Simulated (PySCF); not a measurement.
A computed series M(CH3)3

Computed with PySCF 2.14.0, B3LYP, def2-SVP on the ligands, density fitting, scalar-relativistic core potentials, no spin-orbit coupling, vacuum. Each member is relaxed from one template within its symmetry. Distances are means of the shortest metal–ligand contacts, charges and spins Mulliken's; removal energies are rigid, with the ligand's formal charge and no counterpoise, so too large; for an anion taken off a cation in vacuum most of it is the attraction of opposite charges, and multiply charged cations can part far more cheaply with an electron moved from ligand to metal. lcecp potentials hold a fixed number of 4f electrons in the core, out of states, spins and gaps.

Task: Order these by the M–CH3 distance, lowest first.
A. Ce, lcecp-1-SVP with ECP47
B. La, lcecp-1-SVP with ECP46
C. Ho, lcecp-1-SVP with ECP56

Result: C (2.369), A (2.491), B (2.509).

Task: What else do they give?

Result: 
| metal | basis on the metal | point group | M–CH3 (Å) | charge on M (e) | dipole (D) | removal of one CH3 (eV) | strongest infrared band, degenerate modes summed (cm⁻¹) | unstable modes (below −25 cm⁻¹) |
| --- | --- | --- | --- | --- | --- | --- | --- | --- |
| La | lcecp-1-SVP with ECP46 | C3 | 2.509 | 1.09 | 4.89 | 8.91 | 373 | 0 |
| Ce | lcecp-1-SVP with ECP47 | C3 | 2.491 | 1.08 | 4.86 | 8.98 | 376 | 0 |
| Ho | lcecp-1-SVP with ECP56 | C3 | 2.369 | 0.99 | 4.24 | 9.48 | 402 | 0 |

From La to Ho the M–CH3 distance shrinks by 0.14 Å, the lanthanide contraction, and the energy to remove one CH3 rises by 0.56 eV.

Moved off a saddle point of the template and relaxed again: La, Ce, Ho. One start shape was tried for each, so a minimum needn't be the lowest isomer.

Time and hardware: 12 timed runs behind this (inputs of 13 atoms) took 1.2 s to 4.1 min of wall time each (median 70 s), on 2 threads of various AMD EPYC, Arm Neoverse and Intel Xeon processors. The hosts were shared with other jobs, which can slow a run.
